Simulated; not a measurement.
A nudged elastic band was laid between two geometries of C$_{3}$H$_{7}$SbTe (12 atoms, charge 0, multiplicity 1).

The calculation used RKS LDA/def2-SVP.

| Quantity | Value |
| --- | --- |
| movable images | 5 |
| climbing image | yes |
| spring | 5.0 eV/Å² |
| optimiser | quadratic models (default) |
| start path | through a guess of the saddle point |
| force threshold | 0.03 eV/Å |
| iteration limit | 60 |
| end points | relaxed |

First end point:

```xyz
12
Properties=species:S:1:pos:R:3
C -1.739 0.899 0.257
Sb 0.283 1.685 0.250
C 1.187 -0.277 0.662
C 0.946 -1.035 -0.620
Te 1.008 0.517 -2.180
H -2.103 0.837 1.305
H -2.398 1.582 -0.316
H -1.759 -0.106 -0.212
H 2.268 -0.073 0.822
H 0.779 -0.774 1.571
H 1.680 -1.839 -0.841
H -0.074 -1.472 -0.663
```

Last end point:

```xyz
12
Properties=species:S:1:pos:R:3
C -1.745 0.911 0.157
Sb 0.270 1.705 0.032
C 1.194 -0.183 0.681
C 0.950 -1.098 -0.494
Te 0.988 0.246 -2.238
H -1.761 -0.141 -0.195
H -2.094 0.965 1.210
H -2.417 1.519 -0.481
H 2.274 0.047 0.807
H 0.795 -0.564 1.648
H 1.690 -1.917 -0.619
H -0.066 -1.545 -0.473
```

(1) Which bonds break or form, and what moves?

(2) What energy profile does the band end with?

(3) What is the geometry of the highest image?

Answers

(1) No bond is made or broken. The dihedral H6–C1–Sb2–Te5 goes from 155 to 33°. The two ends are copies of one structure, up to a mirror image or an exchange of like atoms.

(2) It converged. The highest image is number 5 of 0 to 6, 0.9 kcal/mol above the ends, which have the same energy within 2 meV. The profile has 2 maxima (images 2, 5) with wells between them (image 3): this band takes more than one step, which may be the mechanism or a detour left from its start path. A vibrational analysis at the climbing image gives one clearly imaginary mode, 140i cm⁻¹: a first-order saddle point.

| image | path coordinate (Å) | energy (kcal/mol) | dihedral H6–C1–Sb2–Te5 (°) |
| --- | --- | --- | --- |
| 0 | 0.00 | 0.0 | 155 |
| 1 | 1.05 | 0.6 | -170 |
| 2 | 2.10 | 0.8 | -135 |
| 3 | 3.15 | 0.1 | -99 |
| 4 | 4.20 | 0.3 | -63 |
| 5 | 5.25 | 0.9 | -28 |
| 6 | 7.02 | 0.0 | 33 |

(3) 
```xyz
12
Properties=species:S:1:pos:R:3
C -1.746 0.893 0.174
Sb 0.274 1.708 0.070
C 1.200 -0.191 0.679
C 0.941 -1.075 -0.515
Te 1.024 0.306 -2.227
H -2.085 0.625 -0.847
H -1.751 -0.010 0.818
H -2.428 1.654 0.603
H 2.283 0.025 0.805
H 0.798 -0.586 1.639
H 1.657 -1.914 -0.654
H -0.090 -1.488 -0.511
```

Time of the run: 99 s on 2 threads of AMD EPYC 9R14 (Zen 4) (shared host), peak memory 0.21 GiB.
